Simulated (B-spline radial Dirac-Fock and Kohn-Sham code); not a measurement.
## Sg⁶⁺: L2-M45M45 lines in intermediate coupling

System: the Sg⁶⁺ ion, [Rn] 5f14 (predicted ground configuration).

Input file task.json (cfg lists n, l and occupation; rrms is the nuclear radius in fm):

```json
{"items": [{
  "Z": 106,
  "q": 6,
  "cfg": [[1, 0, 2], [2, 0, 2], [2, 1, 6], [3, 0, 2], [3, 1, 6], [3, 2, 10], [4, 0, 2], [4, 1, 6], [4, 2, 10], [4, 3, 14], [5, 0, 2], [5, 1, 6], [5, 2, 10], [5, 3, 14], [6, 0, 2], [6, 1, 6]],
  "A": 269,
  "rrms": 5.9666,
  "do": ["binding", "quiet", "double"]
}]}
```

Launch: `python xray_run.py task.json out`

Method: multi-electron Dirac-Fock with separately optimised hole states, Breit and Lamb-shift corrections added in first order. Computed with an atomic code on a B-spline grid. The two-hole levels come from diagonalising the Coulomb interaction among the jj configurations; intensities are independent-particle Coulomb rates. Kinetic energies are from the vacuum level. The model has no electron correlation.

```tsv
kinetic energy (eV)	J	leading jj holes (weight)	leading LS term (weight)	intensity (%)
20275.8	0	M4M4 (1.00)	³P0 (0.57)	1.5
20311.9	2	M4M4 (1.00)	³F2 (0.65)	18.3
20641.8	4	M4M5 (1.00)	¹G4 (0.82)	67.3
20642.9	1	M4M5 (1.00)	³P1 (1.00)	0.9
20649.8	2	M4M5 (1.00)	³P2 (0.51)	1.2
20664.6	3	M4M5 (1.00)	³F3 (1.00)	8.3
20960.1	0	M5M5 (1.00)	¹S0 (0.57)	0.1
20991.3	2	M5M5 (1.00)	¹D2 (0.48)	1.5
21004.1	4	M5M5 (1.00)	³F4 (0.82)	0.8
```

The strongest line, by its leading LS label ¹G4, lies at 20641.8 eV. The mean weight of the leading component is 1.00 in jj and 0.71 in LS coupling, so jj labels describe these levels better.
